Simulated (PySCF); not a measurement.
Al(Me)2(OH)(OH2) (C₂H₉AlO₂), SMILES O.[CH3][Al]([CH3])[OH] (of its parts, which are bonded in the computed structure), neutral, multiplicity 1.

Coordinates come from a PBE-D3(BJ)/def2-SVP optimisation. The structure was generated by enumeration; whether it is a known compound was not checked. One conformer was computed; it need not be the lowest.

Calculation: PBE-D3(BJ)/def2-SVP (PySCF).

Frequencies are harmonic and unscaled.

Task: Give all harmonic wavenumbers and intensities. (Estimate from the structure and the level; the computed values follow.)

Result: 
```json
[
 {"mode": "1", "ν (cm⁻¹)": "77", "IR (km/mol)": "0.1", "moving atoms (share of kinetic energy)": "H 98 %"},
 {"mode": "2", "ν (cm⁻¹)": "104", "IR (km/mol)": "0.2", "moving atoms (share of kinetic energy)": "H 95 %"},
 {"mode": "3", "ν (cm⁻¹)": "133", "IR (km/mol)": "2.2", "moving atoms (share of kinetic energy)": "O 44 %, H 27 %, C 26 %"},
 {"mode": "4", "ν (cm⁻¹)": "149", "IR (km/mol)": "4.0", "moving atoms (share of kinetic energy)": "C 39 %, H 36 %, O 20 %"},
 {"mode": "5", "ν (cm⁻¹)": "170", "IR (km/mol)": "1.9", "moving atoms (share of kinetic energy)": "H 34 %, Al 28 %, C 20 %, O 19 %"},
 {"mode": "6", "ν (cm⁻¹)": "198", "IR (km/mol)": "4.2", "moving atoms (share of kinetic energy)": "O 34 %, H 26 %, C 22 %, Al 18 %"},
 {"mode": "7", "ν (cm⁻¹)": "256", "IR (km/mol)": "92.3", "moving atoms (share of kinetic energy)": "O 46 %, H 46 %"},
 {"mode": "8", "ν (cm⁻¹)": "301", "IR (km/mol)": "28.3", "moving atoms (share of kinetic energy)": "H 69 %, O 24 %"},
 {"mode": "9", "ν (cm⁻¹)": "362", "IR (km/mol)": "37.5", "moving atoms (share of kinetic energy)": "O 54 %, Al 33 %, H 9 %"},
 {"mode": "10", "ν (cm⁻¹)": "435", "IR (km/mol)": "83.3", "moving atoms (share of kinetic energy)": "H 90 %, O 9 %"},
 {"mode": "11", "ν (cm⁻¹)": "526", "IR (km/mol)": "24.4", "moving atoms (share of kinetic energy)": "H 71 %, C 23 %"},
 {"mode": "12", "ν (cm⁻¹)": "533", "IR (km/mol)": "37.9", "moving atoms (share of kinetic energy)": "C 44 %, H 37 %, O 15 %"},
 {"mode": "13", "ν (cm⁻¹)": "573", "IR (km/mol)": "30.1", "moving atoms (share of kinetic energy)": "H 83 %, C 15 %"},
 {"mode": "14", "ν (cm⁻¹)": "597", "IR (km/mol)": "25.0", "moving atoms (share of kinetic energy)": "H 56 %, C 30 %, Al 8 %"},
 {"mode": "15", "ν (cm⁻¹)": "654", "IR (km/mol)": "9.5", "moving atoms (share of kinetic energy)": "H 54 %, O 21 %, C 19 %"},
 {"mode": "16", "ν (cm⁻¹)": "659", "IR (km/mol)": "132.5", "moving atoms (share of kinetic energy)": "H 85 %, O 9 %"},
 {"mode": "17", "ν (cm⁻¹)": "680", "IR (km/mol)": "86.3", "moving atoms (share of kinetic energy)": "H 57 %, C 20 %, Al 15 %, O 8 %"},
 {"mode": "18", "ν (cm⁻¹)": "722", "IR (km/mol)": "173.0", "moving atoms (share of kinetic energy)": "H 39 %, Al 37 %, C 18 %"},
 {"mode": "19", "ν (cm⁻¹)": "747", "IR (km/mol)": "219.8", "moving atoms (share of kinetic energy)": "Al 32 %, H 32 %, O 27 %, C 9 %"},
 {"mode": "20", "ν (cm⁻¹)": "986", "IR (km/mol)": "275.6", "moving atoms (share of kinetic energy)": "H 87 %"},
 {"mode": "21", "ν (cm⁻¹)": "1168", "IR (km/mol)": "26.2", "moving atoms (share of kinetic energy)": "H 79 %, C 21 %"},
 {"mode": "22", "ν (cm⁻¹)": "1171", "IR (km/mol)": "30.2", "moving atoms (share of kinetic energy)": "H 79 %, C 21 %"},
 {"mode": "23", "ν (cm⁻¹)": "1376", "IR (km/mol)": "0.2", "moving atoms (share of kinetic energy)": "H 95 %"},
 {"mode": "24", "ν (cm⁻¹)": "1381", "IR (km/mol)": "0.0", "moving atoms (share of kinetic energy)": "H 95 %"},
 {"mode": "25", "ν (cm⁻¹)": "1386", "IR (km/mol)": "1.8", "moving atoms (share of kinetic energy)": "H 96 %"},
 {"mode": "26", "ν (cm⁻¹)": "1389", "IR (km/mol)": "1.4", "moving atoms (share of kinetic energy)": "H 96 %"},
 {"mode": "27", "ν (cm⁻¹)": "1543", "IR (km/mol)": "54.2", "moving atoms (share of kinetic energy)": "H 94 %"},
 {"mode": "28", "ν (cm⁻¹)": "2953", "IR (km/mol)": "9.4", "moving atoms (share of kinetic energy)": "H 97 %"},
 {"mode": "29", "ν (cm⁻¹)": "2957", "IR (km/mol)": "4.8", "moving atoms (share of kinetic energy)": "H 97 %"},
 {"mode": "30", "ν (cm⁻¹)": "3043", "IR (km/mol)": "4.4", "moving atoms (share of kinetic energy)": "H 91 %, C 9 %"},
 {"mode": "31", "ν (cm⁻¹)": "3046", "IR (km/mol)": "5.9", "moving atoms (share of kinetic energy)": "H 91 %, C 9 %"},
 {"mode": "32", "ν (cm⁻¹)": "3047", "IR (km/mol)": "13.5", "moving atoms (share of kinetic energy)": "H 91 %, C 9 %"},
 {"mode": "33", "ν (cm⁻¹)": "3055", "IR (km/mol)": "12.1", "moving atoms (share of kinetic energy)": "H 91 %, C 9 %"},
 {"mode": "34", "ν (cm⁻¹)": "3059", "IR (km/mol)": "397.1", "moving atoms (share of kinetic energy)": "H 94 %"},
 {"mode": "35", "ν (cm⁻¹)": "3716", "IR (km/mol)": "74.6", "moving atoms (share of kinetic energy)": "H 94 %"},
 {"mode": "36", "ν (cm⁻¹)": "3808", "IR (km/mol)": "47.3", "moving atoms (share of kinetic energy)": "H 94 %"}
]
```
